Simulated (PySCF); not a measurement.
CH₅Ge₂N, SMILES [GeH2]1[GeH2][CH]=[N]1.

Geometry optimised at B3LYP-D3(BJ)/def2-SVP. This is a generated structure with no PubChem entry under its InChIKey; it may be hypothetical.

Two levels are set side by side: TDA-PBE/def2-SVPD (PySCF) and TDA-CAM-B3LYP/def2-SVPD (PySCF). Vertical, same geometry. The lowest singlet is HOMO→LUMO 99 % with PBE and HOMO→LUMO+1 96 % with the other functional; states are paired by order. Differences are taken from unrounded values.

```csv
quantity,TDA-CAM-B3LYP,TDA-PBE,TDA-PBE minus TDA-CAM-B3LYP
lowest singlet excitation (eV),3.85,3.70,-0.15
lowest triplet excitation (TDA) (eV),3.13,2.99,-0.14
first bright state (f over 0.05) (eV),6.30,5.96,-0.34
its oscillator strength,0.06,0.14,0.08
```

A lower first singlet is the usual sign of a functional without exact exchange. Differences between two approximate levels are no errors against the true value.

Rough cost on one machine, each run with all the roots and properties that it gave: TDA-CAM-B3LYP against TDA-PBE about 3 times.
